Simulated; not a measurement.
Values are calculated unless marked as measured or tabulated.
Trend from V to Db: ionisation energy by Delta-SCF between NIST ground configurations, and size. Code: a radial shooting solver on a logarithmic mesh with Libxc functionals. Model: scalar-relativistic Kohn-Sham, PBE, spin-unpolarised, spherical densities, finite nucleus; Fermi nuclear charge, rms radius of each element as measured or else 0.836 A^(1/3) + 0.57 fm.

species,configuration,IE (eV),NIST (eV),kind,outermost,<r> outermost (bohr),r at 0.001 e/bohr^3 (bohr)
V,[Ar] 3d3 4s2,7.197,6.746,exp.,4s,3.35,4.73
Nb,[Kr] 4d4 5s1,6.637,6.759,exp.,5s,3.73,4.83
Ta,[Xe] 4f14 5d3 6s2,8.465,7.550,exp.,6s,3.30,4.89
Db,[Rn] 5f14 6d3 7s2,6.638,6.8,theory,7s,3.13,4.91

Reference values: NIST Atomic Spectra Database (exp. = measured, semi-emp. = semi-empirical, theory = theoretical value adopted there). Spin polarisation and multiplet splitting are left out, so open shells lie too high by an amount that depends on their filling. Spin-orbit splitting is averaged out at the scalar-relativistic level.

Beside tabulated values, note that spin-unpolarised runs miss the spin-polarisation part of the exchange energy of open shells, and scalar-relativistic runs lack spin-orbit coupling.

Timing: 8 timed runs behind this took 0.08 to 0.2 s of wall time each (median 0.13 s), on one thread (processor not recorded).
